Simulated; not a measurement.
Results of a calculation; reference values are marked as such.
Coulomb parameter of the 5f shell of the nobelium ion No+ in the model configuration [Rn] 5f12 7s1 7p2, as a second difference U = [E(n + 0.25) + E(n - 0.25) - 2 E(n)] / (0.25)^2 with all orbitals relaxed. "Bare": the charge of the atom changes with n. "Screened": the 7p shell takes up the change at fixed total charge, which measures U(5f,5f) + U(7p,7p) - 2 U(5f,7p). Code: a radial shooting solver on a logarithmic mesh with Libxc functionals. Model: Dirac Kohn-Sham, PBE, spin-unpolarised, spherical densities, point nucleus; open shells are shared between the two j in proportion to 2j + 1.

start: configuration [Rn] 5f12 7s1 7p2; E - E(n) (eV) 0.000
bare +0.25: configuration [Rn] 5f12.25 7s1 7p2; E - E(n) (eV) -6.744
bare -0.25: configuration [Rn] 5f11.75 7s1 7p2; E - E(n) (eV) 7.673
screened +0.25: configuration [Rn] 5f12.25 7s1 7p1.75; E - E(n) (eV) -4.894
screened -0.25: configuration [Rn] 5f11.75 7s1 7p2.25; E - E(n) (eV) 5.337

U(bare) = 14.855 eV, U(screened by 7p) = 7.097 eV, against the Slater integral F0(5f,5f) = 24.816 eV with frozen orbitals.

Run times: 5 timed runs behind this took 0.23 to 0.24 s of wall time each (median 0.23 s), on one thread (processor not recorded).
